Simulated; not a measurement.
Q: These are the eigenvalues of the occupied orbitals of an atom or ion with whole-number occupations (hartree). All-electron calculation, scalar-relativistic Kohn-Sham, PBEsol, spin-polarised, spherical densities, finite nucleus; Fermi nuclear charge, rms radius of each element as measured or else 0.836 A^(1/3) + 0.57 fm. Program: a radial shooting solver on a logarithmic mesh with Libxc functionals.

orbital  eigenvalue
1s up     -5165.262
1s down   -5163.283
2s up     -1288.208
2s down   -1284.526
2p up     -1128.905

Which element is it, and in what charge state? The configuration may be excited. Open shells, if any, are filled with parallel spins first.

A: Z = 96, curium, charge +90: Cm90+ in [He] 2s2 2p2. The list shows which subshells hold electrons but not how many an open one holds; the 1s level, -5165.3 hartree, gives Z - s = 101.6 by -(Z - s)^2/2, which with screening and relativity narrows Z to a few neighbours, and the depths of the outer levels then fix element, charge and occupations together.

Run time: the calculation behind this needed 0.07 s of wall time on one thread (processor not recorded).
